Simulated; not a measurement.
```yaml
crystal:
  periodic: [false, false, false]
  atoms:
    - {symbol: Mo, position_ang: [-0.000810, -0.001616, -0.226101]}
    - {symbol: C, position_ang: [1.537227, 0.068275, 1.324780]}
    - {symbol: H, position_ang: [1.202396, -0.017310, 2.365786]}
    - {symbol: H, position_ang: [2.016442, 1.053462, 1.180739]}
    - {symbol: H, position_ang: [2.284508, -0.715538, 1.116014]}
    - {symbol: C, position_ang: [1.819079, -0.045355, -1.302323]}
    - {symbol: H, position_ang: [2.570656, 0.724022, -1.074538]}
    - {symbol: H, position_ang: [1.459565, 0.101005, -2.340769]}
    - {symbol: H, position_ang: [2.288619, -1.041309, -1.236629]}
    - {symbol: C, position_ang: [-0.823153, 1.296936, 1.326853]}
    - {symbol: H, position_ang: [-0.576340, 1.052057, 2.367135]}
    - {symbol: H, position_ang: [-1.916332, 1.215182, 1.187559]}
    - {symbol: H, position_ang: [-0.522789, 2.336786, 1.115135]}
    - {symbol: C, position_ang: [-0.872504, 1.598527, -1.299139]}
    - {symbol: H, position_ang: [-0.227151, 2.491710, -1.244771]}
    - {symbol: H, position_ang: [-1.906418, 1.885140, -1.060047]}
    - {symbol: H, position_ang: [-0.838173, 1.208916, -2.336462]}
    - {symbol: C, position_ang: [-0.704462, -1.359883, 1.334836]}
    - {symbol: H, position_ang: [-1.756972, -1.619210, 1.131513]}
    - {symbol: H, position_ang: [-0.607975, -1.021342, 2.373710]}
    - {symbol: H, position_ang: [-0.088791, -2.266475, 1.193029]}
    - {symbol: C, position_ang: [-0.956447, -1.559585, -1.289584]}
    - {symbol: H, position_ang: [-0.682845, -2.596887, -1.049665]}
    - {symbol: H, position_ang: [-0.644806, -1.337089, -2.329906]}
    - {symbol: H, position_ang: [-2.052514, -1.450409, -1.227137]}
basis:
  gaussian: {orbitals: def2-TZVP}
magnetization: {spin_polarized: true, initial_magnetization: 2}
hamiltonian: {xc: {name: B97}}
scf: {omitted_lower_state_checks: [starts]}
```

```sh
$ dft run in.yaml --threads 4 --pin off --events-out ev --progress --plain --max-ram 4787MiB
```

It prints (some lines left out):

```
Functional definition: B97
2243 factors; their error is unknown
mean field evaluation 1: about -8339.2729 eV, gradient 7.9e1 eV
mean field evaluation 2: about -8281.9820 eV, gradient 1.4e2 eV
mean field evaluation 4: about -8366.2332 eV, gradient 1.4e1 eV
mean field evaluation 8: about -8367.2536 eV, gradient 9.4e-2 eV
mean field evaluation 16: about -8367.2549 eV, gradient 4.4e-3 eV
mean field evaluation 32: about -8367.2549 eV, gradient 6.8e-5 eV
mean field -8367.25486871 eV, -307.4909448959 hartree, gradient 1.6e-5 eV, S^2 2.003378; 0 other end points of the search recorded, 0 dependent functions left out
reference -8367.25492294 eV, -307.4909468889 hartree; 35, 33 occupied and 299, 301 virtual orbitals, 2243 factors
Total energy: -8367.25492294 eV, -307.4909468889 hartree
Checks for a lower state left out: starts
```

It took 2.2 min on 4 threads of Arm Neoverse V2 on a shared host, peak host memory 1.7 GiB.

In the def2 sets Mo takes a core potential; there is no spin–orbit coupling.
